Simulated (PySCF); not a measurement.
Mean polarisability (bohr³) of eight silicon and germanium compounds: PBE beside r2SCAN, computed with PySCF for isolated molecules in the bases named; differences from unrounded values. The eight are the first of their class met in an unordered collection, after screening for sound electronic states; none was chosen by its value. Each molecule has one DFT geometry for both levels.

```csv
molecule,basis,r2SCAN,PBE,difference
"C₂H₆N₂Si₂, SMILES C1=NC=N[SiH2][SiH2]1",def2-TZVP,91.2,93.7,2.5
"Si(H)(Et)(OH)2 (C2H8O2Si), SMILES CC[SiH](O)O",def2-TZVP,56.2,58.0,1.8
"Si(NMe2)(SH) (C2H7NSSi), SMILES CN([Si]S)C (connectivity only; charge and spin as stated), neutral, multiplicity 1",def2-TZVP,85.6,87.4,1.8
"C4H9NSi, SMILES C1=CCN(C1)[SiH3]",def2-TZVP,79.7,81.5,1.8
"CH6ClNSi, SMILES [SiH](Cl)(N)C",def2-TZVP,56.9,58.7,1.8
"C2H6F2Ge, SMILES [F][GeH]([F])[CH2]C",def2-TZVP,51.7,53.1,1.5
"C2H4FNOSi, SMILES C[Si@@H](F)OC#N",def2-TZVP,53.8,55.6,1.8
"Si(OH)3(SH) (H₄O₃SSi), SMILES O[Si](O)(O)S",def2-TZVP,51.5,53.5,2.0
```

PBE lies below r2SCAN in 0 and above it in 8 of the eight; the mean signed difference is 1.9 and the largest 2.5 bohr³.
